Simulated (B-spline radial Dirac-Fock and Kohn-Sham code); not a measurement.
**Radiative decay of the M3 hole in No²⁺**

System: No²⁺, configuration [Rn] 5f14.

Level of theory: a relativistic independent-particle model: LDA orbitals of the hole state, radiative multipoles to third order, Auger rates from the Coulomb interaction with a continuum orbital, Dirac-Fock energies; a B-spline atomic structure program.

| line | multipole | energy (eV) | width (meV) | share (%) |
| --- | --- | --- | --- | --- |
| M3-M4 | E1 | 681.4 | 0.199 | 0.0767 |
| M3-M5 | E1 | 967.0 | 5.55 | 2.14 |
| M3-N1 | E1 | 3608.8 | 42.1 | 16.2 |
| M3-N2 | E2 | 3816.9 | 0.161 | 0.0620 |
| M3-N3 | E2 | 4238.3 | 0.139 | 0.0536 |
| M3-N4 | E1 | 4563.2 | 18.8 | 7.25 |
| M3-N5 | E1 | 4637.2 | 137 | 52.8 |
| M3-N6 | E2 | 5066.3 | 0.427 | 0.164 |
| M3-N7 | E2 | 5086.5 | 2.54 | 0.979 |
| M3-O1 | E1 | 5218.0 | 11.4 | 4.38 |
| M3-O3 | E2 | 5414.9 | 0.0424 | 0.0163 |
| M3-O4 | E1 | 5544.8 | 4.57 | 1.76 |
| M3-O5 | E1 | 5561.0 | 34.1 | 13.1 |
| M3-P1 | E1 | 5643.7 | 2.25 | 0.867 |
| M3-O7 | E2 | 5707.9 | 0.233 | 0.0895 |

The listed lines hold 100.0 % of the radiative rate. The radiative width is 0.260 eV in the length form and 0.259 eV in the velocity form; the two differ because the transition energies are not eigenvalue differences of the potential that gave the orbitals.

Values without a named source are computed, but for edge energies of neutral atoms, which are taken from tables.
